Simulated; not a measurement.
Valence configurations of Db I (all share [Rn]). Method: scalar-relativistic Kohn-Sham, PBE, spin-polarised, spherical densities, finite nucleus; open shells are filled with parallel spins first (spin-orbit coupling, left out, can overturn this in heavy ions); Fermi nuclear charge, rms radius 5.96 fm (estimated from 0.836 A^(1/3) + 0.57 fm); computed with a radial shooting solver on a logarithmic mesh with Libxc functionals. Energies are relative to 5f14 6d3 7s2; eigenvalues in eV for spin up.

valence               E (eV)  moment (Bohr magnetons)    e(5f)    e(6d)   e(7p)    e(7s)
5f14 6d3 7s2           0.000                        3  -23.369   -3.458       -   -6.866
5f14 6d3.5 7s1.5       0.903                        4  -22.768   -3.304       -   -6.844
5f14 6d2.5 7s2 7p0.5   1.153                        3  -24.939   -4.504  -1.933   -7.693
5f14 6d4 7s1           1.601                        5  -22.166   -3.131       -   -6.786
5f14 6d2 7s2 7p1       2.576                        3  -26.534   -5.530  -2.419   -8.481
5f13.5 6d3 7s2 7p0.5  11.741                        4  -27.750   -5.099  -1.958   -7.953
5f13 6d4 7s2          21.540                        5  -28.867   -4.508       -   -7.287
5f13 6d3 7s2 7p1      25.250                        5  -32.263   -6.820  -2.485   -9.034
5f13 6d4 7p2          31.891                        7  -32.365   -7.546  -3.118        -
5f12 6d3 7s2 7p2      57.784                        7  -41.573  -10.415  -3.511  -11.150

NIST lists [Rn] 5f14 6d3 7s2 as the ground configuration; this level of theory agrees among the configurations tried. The energies are those of spherical high-spin densities, not of single terms.

Time and hardware: 10 timed runs behind this took 0.38 to 0.42 s of wall time each (median 0.4 s), on one thread (processor not recorded).
